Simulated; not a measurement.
Program: an electronic-structure code.

Input file:

```yaml
crystal:
  periodic: [false, false, false]
  atoms:
    - { symbol: Sn, position_ang: [-0.307843, -0.206716, 0.03791] }
    - { symbol: H, position_ang: [-0.561589, -0.53383, 1.693034] }
    - { symbol: Cl, position_ang: [2.084699, -0.031516, -0.254861] }
    - { symbol: H, position_ang: [-0.966543, 1.255567, -0.543892] }
    - { symbol: H, position_ang: [-0.712125, -1.544342, -0.95898] }
    - { symbol: F, position_ang: [1.08905, 2.071199, 1.610413] }
    - { symbol: H, position_ang: [1.744952, 1.609137, 1.122576] }
basis:
  gaussian: { orbitals: def2-SVP }
hamiltonian:
  xc: b3lyp
  dispersion: d4
neb:
  order_check: false
  images: 0
  f_tol: 0.03
  max_iterations: 8
  final_atoms:
    - { symbol: Sn, position_ang: [0.17450587, 0.43291824, -0.73351745] }
    - { symbol: H, position_ang: [0.19893674, -0.0980033, 3.42966591] }
    - { symbol: Cl, position_ang: [2.21000231, 0.00423791, -1.83491372] }
    - { symbol: H, position_ang: [-0.77224372, 1.47969353, -1.69508786] }
    - { symbol: H, position_ang: [-0.4652662, -1.04099245, -0.1556233] }
    - { symbol: F, position_ang: [0.66155581, 1.46942823, 0.8432746] }
    - { symbol: H, position_ang: [0.36311018, 0.37221684, 2.85240181] }
  initial_path:
    images:
      - { positions_ang: [[-0.307843, -0.206716, 0.03791], [-0.561589, -0.53383, 1.693034], [2.084699, -0.031516, -0.254861], [-0.966543, 1.255567, -0.543892], [-0.712125, -1.544342, -0.95898], [1.08905, 2.071199, 1.610413], [1.744952, 1.609137, 1.122576]] }
      - { positions_ang: [[-0.22333506, -0.15173851, 0.01940133], [-0.44246868, -0.42303972, 1.7818021], [2.14928517, 0.00062106, -0.36832685], [-0.92172004, 1.30265421, -0.55568181], [-0.71523102, -1.50616744, -0.90145654], [1.0894463, 1.98216531, 1.40616979], [1.43462433, 1.41500408, 1.32429197]] }
      - { positions_ang: [[-0.13882711, -0.09676103, 0.00089266], [-0.32334836, -0.31224943, 1.87057021], [2.21387134, 0.03275813, -0.48179269], [-0.87689708, 1.34974142, -0.56747161], [-0.71833704, -1.46799287, -0.84393308], [1.0898426, 1.89313163, 1.20192657], [1.12429665, 1.22087115, 1.52600795]] }
      - { positions_ang: [[-0.05431917, -0.04178354, -0.01761601], [-0.20422804, -0.20145915, 1.95933831], [2.27845751, 0.06489519, -0.59525854], [-0.83207411, 1.39682863, -0.57926142], [-0.72144306, -1.42981831, -0.78640962], [1.0902389, 1.80409794, 0.99768336], [0.81396898, 1.02673823, 1.72772392]] }
      - { positions_ang: [[0.03018878, 0.01319395, -0.03612468], [-0.08510773, -0.09066886, 2.04810641], [2.34304368, 0.09703226, -0.70872439], [-0.78725115, 1.44391584, -0.59105123], [-0.72454908, -1.39164374, -0.72888616], [1.0906352, 1.71506425, 0.79344015], [0.5036413, 0.8326053, 1.92943989]] }
      - { positions_ang: [[0.06626805, 0.11812502, -0.21047287], [-0.01409661, -0.09250247, 2.39349629], [2.30978334, 0.07383367, -0.99027172], [-0.78349929, 1.45286026, -0.86706039], [-0.65972836, -1.30398092, -0.58557045], [0.98336535, 1.65365525, 0.80589876], [0.46850852, 0.71750819, 2.16018037]] }
      - { positions_ang: [[0.10234732, 0.22305609, -0.38482106], [0.05691451, -0.09433608, 2.73888616], [2.276523, 0.05063509, -1.27181905], [-0.77974743, 1.46180468, -1.14306955], [-0.59490764, -1.2163181, -0.44225473], [0.8760955, 1.59224624, 0.81835738], [0.43337574, 0.60241107, 2.39092085]] }
      - { positions_ang: [[0.1384266, 0.32798717, -0.55916925], [0.12792562, -0.09616969, 3.08427604], [2.24326265, 0.0274365, -1.55336639], [-0.77599557, 1.47074911, -1.41907871], [-0.53008692, -1.12865527, -0.29893902], [0.76882565, 1.53083724, 0.83081599], [0.39824296, 0.48731396, 2.62166133]] }
      - { positions_ang: [[0.17450587, 0.43291824, -0.73351745], [0.19893674, -0.0980033, 3.42966591], [2.21000231, 0.00423791, -1.83491372], [-0.77224372, 1.47969353, -1.69508786], [-0.4652662, -1.04099245, -0.1556233], [0.66155581, 1.46942823, 0.8432746], [0.36311018, 0.37221684, 2.85240181]] }
```

Run as:

```bash
$ dft run input.yaml --threads 1 --pin off --max-ram 2048MiB --backend cpu --events-out ev --progress --plain --runs-dir out
```

Does this input run?

The input was rejected before any iteration.

```
Error: 2 input errors — fix all and re-run
  1. invalid value for `neb.images`: must be ≥ 1; got 0
  2. invalid value for `neb.initial_path`: its number of entries is 9 where neb.images is 0 — a listed band holds both endpoints and every movable image in path order, neb.images + 2 = 2 entries, and is never re-spaced: set neb.images to 7, or list 2 entries
```

A run of the B3LYP-D4/def2-SVP path search behind this (7 atoms in its input) lasted 0.02 s of wall time on one thread of Arm Neoverse V2. The host was shared, so the time is rough. The program was a development build.
